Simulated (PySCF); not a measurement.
The PySCF input:
```python
from pyscf import gto, scf, dft

mol = gto.M(
    atom='''
N     1.14797274    0.20018934    0.03700286
C     0.00000738   -0.40400940    0.15397542
N    -1.14797868    0.12474531   -0.16084144
H     1.21954645    1.14751701   -0.31697552
H     2.01157036   -0.25676282    0.29638706
H     0.00002593   -1.41964718    0.54105366
H    -1.21958691    1.06736807   -0.52715794
H    -2.01155856   -0.38896122   -0.05028975
''',
    basis='def2-svp',
    charge=1,
    verbose=4,
)

mf = dft.RKS(mol)
mf.xc = 'blyp'
mf.kernel()
mf.analyze()
```

Task: Estimate the HOMO-LUMO gap that BLYP/def2-SVP run with PySCF returns for this input.

Result: 5.82 eV

Task: Predict the number of basis functions from BLYP/def2-SVP.

Result: 67

Task: What total energy does BLYP/def2-SVP give?

Result: -150.2194 Eh

Task: What is the computed nuclear repulsion energy (BLYP/def2-SVP)?

Result: 80.0540 Eh

Task: Predict the HOMO energy from BLYP/def2-SVP.

Result: -12.79 eV
